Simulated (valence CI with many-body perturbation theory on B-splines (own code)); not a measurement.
## Missing levels of Sg¹⁰¹⁺

Computed by valence CI with perturbative core correlation (CI+MBPT): three valence electrons over a frozen Dirac-Fock core [He], radial functions for each j: 11 s, 11 p, 10 d, 8 f, 5 g, 2 h, with the one-electron correlation potential Σ1, the two-electron term Σ2, the three-electron term Σ3, Breit, model QED; selected CI, second order for the rest, scaled by the run's own slope (own B-spline code, finite nucleus).

No measured spectrum was set against this ion. As an estimate, large intervals hold to a few tenths of a per cent, small ones and those within an open d or f shell to about a per cent.

```tsv
Level	E (eV)
(2s^2 2p1/2) J=1/2	0
(2s 2p1/2^2) J=1/2	508
(2s^2 2p3/2) J=3/2	8442
(2s 2p1/2 2p3/2) J=3/2 [a]	?
(2s 2p1/2 2p3/2) J=5/2	8826
(2s 2p1/2 2p3/2) J=3/2 [b]	?
(2s 2p1/2 2p3/2) J=1/2	8967
(2p1/2^2 2p3/2) J=3/2	9475
(2s 2p3/2^2) J=5/2	17256
(2s 2p3/2^2) J=1/2	?
(2s 2p3/2^2) J=3/2	17445
(2p1/2 2p3/2^2) J=3/2	?
(2p1/2 2p3/2^2) J=5/2	17839
(2p1/2 2p3/2^2) J=1/2	17946
(2p3/2^3) J=3/2	26362
(2s^2 3s) J=1/2	26383
(2s^2 3p1/2) J=1/2	?
(2s 2p1/2 3s) J=1/2 [a]	?
(2s 2p1/2 3s) J=3/2	26741
(2s 2p1/2 3s) J=1/2 [b]	26809
```

Levels are named by their leading jj configuration (3d3/2^4 stands for four electrons in 3d with j = 3/2), which in mixed levels can hold well under half, so a name can repeat and another be missing. Letters in brackets count levels of one name in rising energy.

Task: The levels stand in rising order. What does the calculation give for the missing energies?

Result: (2s 2p1/2 2p3/2) J=3/2 [a] 8787; (2s 2p1/2 2p3/2) J=3/2 [b] 8963; (2s 2p3/2^2) J=1/2 17443; (2p1/2 2p3/2^2) J=3/2 17825; (2s^2 3p1/2) J=1/2 26537; (2s 2p1/2 3s) J=1/2 [a] 26708.

The calculation behind this took 1.8 min of wall time on one thread of Intel Xeon Platinum 8259CL (Skylake/Cascade Lake). The host was shared, so the time is rough.
